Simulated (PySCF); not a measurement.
Static response to an electric field

Species: 6-methylbenzo[b]thiophene, C9H8S.
Cartesian coordinates in Å at the PBE0-D3(BJ)/def2-SVP level; atoms count from 1:
```
atom  x, y, z in Å
C1    -2.9632   -0.5578   -0.1813
C2    -1.5045   -0.2388   -0.0184
C3    -1.0983    1.0206    0.4745
C4     0.2363    1.3341    0.6671
C5     1.2273    0.3840    0.3658
C6     2.6572    0.4732    0.4755
C7     3.2827   -0.6677    0.0789
S8     2.1844   -1.9015   -0.4475
C9     0.8164   -0.8756   -0.1314
C10   -0.5323   -1.1874   -0.3243
H11   -3.1282   -1.3076   -0.9683
H12   -3.3856   -0.9639    0.7532
H13   -3.5449    0.3396   -0.4374
H14   -1.8632    1.7658    0.7077
H15    0.5236    2.3172    1.0476
H16    3.1853    1.3562    0.8373
H17    4.3538   -0.8660    0.0627
H18   -0.8236   -2.1661   -0.7132
```

Level: PBE0/def2-SVPD (PySCF), static field, nuclei fixed, core orbitals frozen in the response. The polarisability tensor in these axes (au):

```
x   172.47 -11.38   0.40
y   -11.38 122.80  18.75
z     0.40  18.75  78.25
```

Q: Give the principal values, the mean and the anisotropy Δα = √{½[(α1 − α2)² + (α2 − α3)² + (α1 − α3)²]}.

A: Principal values 71.22, 127.19 and 175.09 au; mean 124.50 au = 18.45 Å³ = 20.53 × 10⁻⁴⁰ C²·m²/J; Δα = 90.04 au (72 % of the mean).

Q: What is the dipole moment, and where does it point?

A: (-0.36, 0.57, 0.24) D, 0.71 D in size, pointing from the negative to the positive side. Measured along this direction, the outermost atoms are H17 and S8 at the negative end and H14 at the positive end.

Q: Along which axes do the principal values lie, and how far do the nuclei extend along each?

A: Largest value along (0.97, -0.23, -0.04), where the nuclei span 7.94 Å; middle along (0.23, 0.91, 0.35), 5.00 Å; least along (-0.04, -0.35, 0.94), 1.56 Å. The response follows the extents in order.

Q: Refractivity n − 1 of an ideal gas of it at 500 K and 1 atm, from the electronic α?

A: N = p/kT = 1.4678 × 10¹⁹ cm⁻³, so n − 1 = 2π × N × 18.45 × 10⁻²⁴ cm³ = 1701 × 10⁻⁶ at long wavelengths.

Q: What are the principal values of the traceless quadrupole moment, Θ = ½Σq(3rr − r²1), about the centre of nuclear charge?

A: -11.50, 1.09, 10.42 D·Å. The values depend on the origin, since the dipole doesn't vanish. The electronic extent ⟨r²⟩ about the same centre is 1679 bohr², a root-mean-square distance of 2.46 Å for the 78 electrons.

Isolated species at its PBE0-D3(BJ)/def2-SVP geometry, gas phase.

The run behind these numbers computed excited states and ΔSCF ions as well. On one thread, Arm Neoverse V2, on a shared host, this took 4.1 min of wall time.
